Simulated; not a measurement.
Cartesian coordinates (Å):
```xyz
7

B      0.0003    -0.0004     0.6074
B      1.5953    -0.0016    -0.1021
B      0.7990     1.3808    -0.1007
B     -0.7963     1.3825    -0.0997
B     -1.5954     0.0018    -0.1004
B     -0.7992    -1.3807    -0.1018
B      0.7961    -1.3824    -0.1027
```
Charge +1, spin multiplicity 1.

Problem. Estimate the total energy, LUMO, HOMO–LUMO gap and HOMO that CAM-B3LYP-D3(BJ)/def2-SVPD // PBE0-D3(BJ)/def2-SVP returns for this input.

Solution. 
* **total energy**: -173.1025 Ha
* **LUMO**: -8.45 eV
* **HOMO–LUMO gap**: 5.89 eV
* **HOMO**: -14.34 eV
